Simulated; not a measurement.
`O[SiH2][SiH](O)[SiH3]` + `F[Si]1(Cl)[CH2][AlH]1` → `F[Si]1([SiH3])[CH2][AlH]1` + `O[SiH2][SiH](O)Cl`  (redistribution)

Calculated with an electronic-structure code (gas phase, PBE0-D4/def2-TZVP geometries, no zero-point term in ΔE). CBS: MP2 limit from def2 TZ/QZ plus the TZ coupled-cluster correction, frozen cores. Each species was taken in one conformer, which may not be the lowest.

```tsv
species	CCSD(T)/CBS(def2) energy (Eh)
`O[SiH2][SiH](O)[SiH3]`	-1022.47376
`F[Si]1(Cl)[CH2][AlH]1`	-1130.58733
`F[Si]1([SiH3])[CH2][AlH]1`	-961.63050
`O[SiH2][SiH](O)Cl`	-1191.43443
```

Task: Work out ΔE.

Result: ΔE = (-961.63050) + (-1191.43443) − (-1022.47376) − (-1130.58733) = -0.00384 Eh = -0.10 eV.

Largest T1 diagnostic among the species: 0.014.

Wall time of a run on species here: PBE0-D4/def2-TZVP vibrational analysis, 3.3 min. It ran on 2 threads of Arm Neoverse V1. Shared host; development build.
